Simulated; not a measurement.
Reaction (ligand exchange at a B–C bond): `FB(F)C1CO1` + `CCO` → `CCOB(F)F` + `C1CO1`

Calculated with an electronic-structure code (gas phase, PBE0-D4/def2-TZVP geometries, no zero-point term in ΔE). CCSD(T)/CBS adds triple-zeta CCSD(T) − MP2 to the extrapolated MP2 energy (def2 sets, frozen cores). Functionals use def2-TZVPP. B3LYP here is the variant with VWN-RPA as its local correlation; programs differ in this. Each species was taken in one conformer, which may not be the lowest.

`FB(F)C1CO1`:

Z-matrix (Å, degrees):
```
C
C 1 1.478
B 1 1.554 2 118.9
O 1 1.432 2 57.4 3 -105.0
H 1 1.088 2 116.1 3 152.1
H 2 1.087 1 119.6 3 0.9
H 2 1.087 1 117.9 3 -149.7
F 3 1.320 1 120.9 2 135.9
F 3 1.316 1 121.5 2 -42.3
```

`CCO`:

Cartesian coordinates in Å:
```
C 0.577 0.614 0.352
C -0.387 -0.146 -0.532
O -0.472 -1.517 -0.202
H 0.654 1.658 0.036
H 1.572 0.165 0.311
H 0.243 0.608 1.395
H -0.052 -0.117 -1.571
H -1.381 0.324 -0.501
H -0.755 -1.589 0.713
```

`CCOB(F)F`:

```xyz
11

C     1.352   -0.475   -0.091
C    -0.112   -0.693   -0.384
O    -0.924   -0.136    0.647
B    -1.413    1.106    0.568
F    -1.204    1.898   -0.479
F    -2.140    1.583    1.563
H     1.963   -0.961   -0.855
H     1.618   -0.894    0.881
H     1.596    0.590   -0.089
H    -0.349   -1.759   -0.411
H    -0.386   -0.259   -1.350
```

`C1CO1`:

```xyz
7

C    -0.061   -0.671    0.282
C     0.056    0.629   -0.366
O     0.057    0.516    1.045
H    -1.031   -1.160    0.329
H     0.801   -1.332    0.315
H     1.005    0.923   -0.810
H    -0.827    1.095   -0.795
```

Problem. Is it downhill or uphill in electronic energy at CCSD(T)/CBS, and by how much? (Best estimate.)

Solution. The program gave: Downhill: ΔE = -126.0 kJ/mol.

Problem. What do these levels give: PBE-D4, r2SCAN-D4, ωB97X-V, B2PLYP, r2SCAN, B3LYP, HF/def2-TZVPP, MP2/def2-TZVPP, CCSD/def2-TZVPP, CCSD(T)/def2-TZVPP, MP2/def2-QZVPP, CCSD/CBS(def2)? (An estimate is asked.)

Solution. The program gave: PBE-D4 -117.0, r2SCAN-D4 -126.4, ωB97X-V -125.4, B2PLYP -128.5, r2SCAN -126.2, B3LYP -127.8, HF/def2-TZVPP -141.9, MP2/def2-TZVPP -127.1, CCSD/def2-TZVPP -129.2, CCSD(T)/def2-TZVPP -127.0, MP2/def2-QZVPP -126.7, CCSD/CBS(def2) -128.2 kJ/mol.

Largest T1 diagnostic among the species: 0.013.

From PBE to PBE0 (25 % exact exchange), in def2-TZVPP and without D4, ΔE moves by −5.4 kJ/mol. In def2-TZVPP, CCSD(T) changes the Hartree–Fock value by +14.9 kJ/mol (the triples alone add +2.2 kJ/mol) and MP2 changes it by +14.8 kJ/mol.

Wall times of runs on species here (7 to 11 atoms): PBE-D4/def2-TZVPP single point (4 runs), 1 to 4 s each; PBE0-D4/def2-TZVPP single point (4 runs), 1.4 to 4.5 s each; wB97X-V/def2-TZVPP single point (4 runs), 2.5 to 13 s each; MP2/def2-QZVPP single point (4 runs), 7 to 38 s each; PBE0-D4/def2-TZVP vibrational analysis (3 runs), 15 s to 4.2 min each; CCSD(T)/def2-TZVPP single point (4 runs), 5.5 s to 6.7 min each. They ran on 2 to 4 threads of Arm Neoverse N1 or Arm Neoverse V1 (where recorded). Some hosts were shared with other jobs. The program was a development build.
